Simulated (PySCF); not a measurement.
Predicted microwave data (PBE0/pcSseg-1 in PySCF (dipole) on a GFN2-xTB geometry, gas phase) for one isomer of C6H13FSi:

| Quantity | Value |
| --- | --- |
| Rotational constants | A = 2813, B = 1115, C = 905.4 MHz |
| Dipole components | \|μa\| = 0.46 D, \|μb\| = 0.50 D, \|μc\| = 1.33 D |
| Inertial defect | -74.52 u·Å² |
| κ | -0.78 |

Task: Which structure is it? (One computed conformer of each.)
A. `[CH2:1]=[C:2]([CH3:3])[SiH2:4][C@H:5]([F:6])[CH2:7][CH3:8]` with C1–C2–Si4–C5 115°, C2–Si4–C5–F6 70°, Si4–C5–C7–C8 -177°
B. `[CH3:1][C:2]([CH3:3])=[CH:4][SiH2:5][C@@H:6]([CH3:7])[F:8]` with C2–C4–Si5–C6 176°, C4–Si5–C6–C7 68°
C. `[F:1][CH2:2][C@H:3]1[CH2:4][CH2:5][CH2:6][SiH2:7][CH2:8]1` with F1–C2–C3–C4 -60°, C2–C3–C4–C5 -168°, C3–C4–C5–C6 -70°, C4–C5–C6–Si7 57°, C5–C6–Si7–C8 -43°

Result: C. It is FC[C@H]1CCC[SiH2]C1, an asymmetric top, point group C1. The candidates at the same level (rigid rotor, commonest isotopes):

| SMILES | A (MHz) | B (MHz) | C (MHz) | μa (D) | μb (D) | μc (D) | Δ (u·Å²) | point group | rotor |
| --- | --- | --- | --- | --- | --- | --- | --- | --- | --- |
| FC[C@H]1CCC[SiH2]C1 | 2813 | 1115 | 905.4 | 0.46 | 0.50 | 1.33 | -74.52 | C1 | asymmetric top |
| C=C(C)[SiH2][C@H](F)CC | 2359 | 970.8 | 942.8 | 0.18 | 1.16 | 0.75 | -198.76 | C1 | near-prolate asymmetric top |
| CC(C)=C[SiH2][C@@H](C)F | 3685 | 697.5 | 619.4 | 2.86 | 1.37 | 0.02 | -45.86 | C1 | near-prolate asymmetric top |

`CC(C)=C[SiH2][C@@H](C)F` has B 37 % too low; `C=C(C)[SiH2][C@H](F)CC` has A 16 % too low. No structure here is proved a minimum.

Run times: 3 timed runs behind this (PBE0/pcSseg-1 NMR shielding; inputs of 21 atoms) took 26 to 94 s of wall time each, on one thread of Arm Neoverse V2 or Intel Xeon 6975P-C (where recorded). Some hosts were shared with other jobs, which can slow a run.
